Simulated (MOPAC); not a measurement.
MOPAC input (PM6):

```
PM6 PRECISE GNORM=0.05 LET XYZ CHARGE=-1 GEO-OK AUX(PRECISION=9) THREADS=1
HBr2

Br   -0.00000000 1   -0.00000000 1   -1.72518900 1
H     0.00000000 1    0.00000000 1    0.00000000 1
Br    0.00000000 1    0.00000000 1    1.72518900 1
```

From the output:

```
                                                       MOPAC v23.2.5 Linux

          FINAL HEAT OF FORMATION =        -98.52715 KCAL/MOL =    -412.23759 KJ/MOL

          COSMO AREA              =        102.02 SQUARE ANGSTROMS
          COSMO VOLUME            =         84.28 CUBIC ANGSTROMS

          GRADIENT NORM           =          0.00881          =       0.00509 PER ATOM
          IONIZATION POTENTIAL    =          4.760679 EV
          HOMO LUMO ENERGIES (EV) =         -4.761  6.778
          NO. OF FILLED LEVELS    =          8
          MOLECULAR WEIGHT        =        160.8159         POINT GROUP:  D*h

          MOLECULAR DIMENSIONS (Angstroms)

            Atom       Atom       Distance
           Br     3   Br     1     3.39780
           Br     3   Br     1     0.00000
            H     2   Br     3     0.00000

          SCF CALCULATIONS        =          5

   ATOM   CHEMICAL          X               Y               Z
  NUMBER   SYMBOL      (ANGSTROMS)     (ANGSTROMS)     (ANGSTROMS)

     1      Br          0.00000000  *   0.00000000  *  -1.69890143  *
     2       H         -0.00000000  *  -0.00000000  *   0.00000000  *
     3      Br          0.00000000  *   0.00000000  *   1.69890143  *

                             CARTESIAN COORDINATES

   1   Br        0.000000000     0.000000000    -1.698901430
   2    H       -0.000000000    -0.000000000     0.000000000
   3   Br        0.000000000     0.000000000     1.698901430

           Empirical Formula: H Br2  =     3 atoms

      MOLECULAR POINT GROUP   :   D*h

                  EIGENVALUES
 -24.17482 -23.71742 -11.16440  -5.97141  -5.97141  -5.68818  -5.68818  -4.76068
   6.77817 120.47106 120.47106 120.76243 122.20429 122.20429 123.02671 123.02671
 123.97497 124.08214 124.08214

              NET ATOMIC CHARGES AND DIPOLE CONTRIBUTIONS

  ATOM NO.   TYPE          CHARGE      No. of ELECS.   s-Pop       p-Pop       d-Pop
    1         Br          -0.662484        7.6625     1.99346     5.66671     0.00231
    2          H           0.324968        0.6750     0.67503
    3         Br          -0.662484        7.6625     1.99346     5.66671     0.00231
 DIPOLE           X         Y         Z       TOTAL
 POINT-CHG.    -0.000    -0.000     0.000     0.000
 HYBRID         0.000     0.000     0.000     0.000
 SUM            0.000     0.000     0.000     0.000

          ATOMIC ORBITAL ELECTRON POPULATIONS

     Atom    s        px        py        pz      x^2-y^2     xz        z^2       yz        xy
    1 Br   1.99346   1.99993   1.99993   1.66685   0.00000   0.00007   0.00217   0.00007   0.00000
    2  H   0.67503
    3 Br   1.99346   1.99993   1.99993   1.66685   0.00000   0.00007   0.00217   0.00007   0.00000

 **********************
 *                    *
 * JOB ENDED NORMALLY *
 *                    *
 **********************

 == MOPAC DONE ==
```

The dipole moment of an ion depends on the origin.

The geometry given is a B3LYP-D3(BJ)/def2-TZVP minimum.
